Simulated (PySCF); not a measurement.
[PySCF: GFN2-xTB structure; PBE0/pcSseg-1 with gauge-including orbitals; a single conformation; no relativistic terms; no solvent; averaged over atoms made equivalent by symmetry, fast rotation or ring inversion]

Scale: ¹H and ¹³C against TMS (reference shieldings calculated alike). Shifts are as computed. Against solution values, carbons near 30 ppm lie about +3 ppm off and those near 130 ppm about +5 ppm; carbons on Cl a further +6 ppm. Of 1211 compounds with measured shifts, 218 miss one by over three times the rms of a fit or turn the order of signals round; such compounds aren't used in these exercises. Carbons bonded to Cl come out too deshielded.

(1) Order these molecules by the shift of their most deshielded carbon-bound hydrogen, lowest δ first.
A. C=C(F)C#CC=O
B. C#CCc1ccc(Cl)cc1
C. C=CC/P=C(\F)C(C)C

(2) Order these molecules by the shift of their most shielded carbon-bound hydrogen, lowest δ first.
A. C#CCc1ccc(Cl)cc1
B. C=CC/P=C(\F)C(C)C
C. CC#Cc1c(C)cccc1C#N
D. C=C(F)C#CC=O
E. C[Si](C)(C)c1ncccp1
F. CN([SiH2]P)c1ccccc1

(3) How many ¹³C and ¹H signals does each give (equivalence by symmetry and fast rotation, but not about amide C–N or C=N bonds)? `C=CC/P=C(\F)C(C)C`, `CC#Cc1c(C)cccc1C#N`, `C=C(F)C#CC=O`, `C[Si](C)(C)c1ncccp1`, `CN([SiH2]P)c1ccccc1`, `C#CCc1ccc(Cl)cc1`

Answers

(1) C (6.11 ppm, hydrogen on an alkene CH), B (7.60 ppm, hydrogen on an aromatic CH), A (9.64 ppm, hydrogen on an aldehyde carbonyl carbon).

(2) E (0.40 ppm, hydrogen on a methyl carbon bonded to Si), B (1.25 ppm, hydrogen on a methyl carbon), A (1.64 ppm, hydrogen on a terminal alkyne carbon), C (2.47 ppm, hydrogen on a propargylic methyl carbon), F (3.09 ppm, hydrogen on a methyl carbon bonded to N), D (5.80 ppm, hydrogen on a terminal =CH2 carbon).

(3) C=CC/P=C(\F)C(C)C: 6 C, 6 H; CC#Cc1c(C)cccc1C#N: 11 C, 5 H; C=C(F)C#CC=O: 5 C, 3 H; C[Si](C)(C)c1ncccp1: 5 C, 4 H; CN([SiH2]P)c1ccccc1: 5 C, 6 H; C#CCc1ccc(Cl)cc1: 7 C, 4 H.

Time and hardware: 6 timed runs behind this (PBE0/pcSseg-1 NMR shielding; inputs of 10 to 22 atoms) took 9.5 to 83 s of wall time each (median 52 s), on one thread of various AMD EPYC and Arm Neoverse processors (where recorded). Some hosts were shared, so the times are rough.
